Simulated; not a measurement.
Q: The mean radii <r> (bohr) of the occupied orbitals of an atom or ion are listed with their occupations. Calculated with a radial shooting solver on a logarithmic mesh with Libxc functionals: non-relativistic Kohn-Sham, PBE, spin-polarised, spherical densities, point nucleus.

| orbital | occ. | <r> |
|---|---|---|
| 1s up | 1 | 0.01579 |

Name the element and its charge. Open shells, if any, are filled with parallel spins first.

A: Z = 95, americium, charge +94: Am94+ in 1s1. The 1s radius gives Z: for a bare nucleus <r> = 1.5/Z, 0.01579 bohr for Z = 95, and the self-interaction of the functional makes it slightly larger (0.01579 here). The occupations add up to 1, and the charge is Z minus that.

The run behind this took 0.04 s of wall time on one thread (processor not recorded).
